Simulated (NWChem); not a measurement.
|  | SMILES | formula | geometry optimised at |
|---|---|---|---|
| A | [Br][BiH][Br] | BiHBr2 | PBE0/def2-SVP |
| B | CBF | CH4BF | PBE0/def2-SVP |
| C | C[O][InH][Cl] | CH4ClInO | PBE0/def2-SVP |
| D | [NH2][Be][SH] | BeNH3S | B3LYP/6-31G* (spherical d) |

Q: Rank by dipole moment, lowest first, as NWChem gives it at PW6B95/def2-SVP; def2 core potentials past Kr. Flexible species stand in one conformer each, which need not be the lowest.

A: B (1.26 D), D (2.27 D), C (3.21 D), A (3.71 D)
